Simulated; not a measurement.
The tin ion Sn46+, configuration [He] 2s2.

All-electron calculation, Dirac Kohn-Sham, PW91, spin-unpolarised, spherical densities, finite nucleus; Fermi nuclear charge, rms radius 4.6519 fm. Program: a radial shooting solver on a logarithmic mesh with Libxc functionals.

Energy parts (eV):
total: -85986.952
kinetic: 92572.477
electron-nucleus: -180769.090
Hartree: 3374.626
exchange-correlation: -1164.966

Orbitals (lengths in bohr, moments of r in powers of bohr; r(90%) holds 90 % of the orbital's charge):
1s1/2: occ. 2; eigenvalue (eV) -33434.19; r(90%) 0.0519
2s1/2: occ. 2; eigenvalue (eV) -8032.397; r(90%) 0.181
2p1/2: occ. 0; eigenvalue (eV) -7909.406; r(90%) 0.159
2p3/2: occ. 0; eigenvalue (eV) -7637.180; r(90%) 0.165
3s1/2: occ. 0; eigenvalue (eV) -3460.129; r(90%) 0.393

The highest occupied level is 2s1/2 at -8032.4 eV. For comparison, the ionisation energy in NIST's Atomic Spectra Database is 8103 eV (semi-empirical). In exact Kohn-Sham theory the highest level is minus the ionisation energy, but local and semilocal functionals leave it too shallow, through self-interaction and a potential that decays too fast; potentials with the right tail come closer. The electron density at the nucleus is 1.897e+05 e/bohr^3. The density falls to 0.001 e/bohr^3 at r = 0.41 bohr. Summed over all electrons, <r^2> = 0.03488 bohr^2, which gives a Langevin (diamagnetic) susceptibility term of -0.0276 x 10^-6 cm^3/mol.

The calculation behind this took 0.03 s of wall time on one thread (processor not recorded).
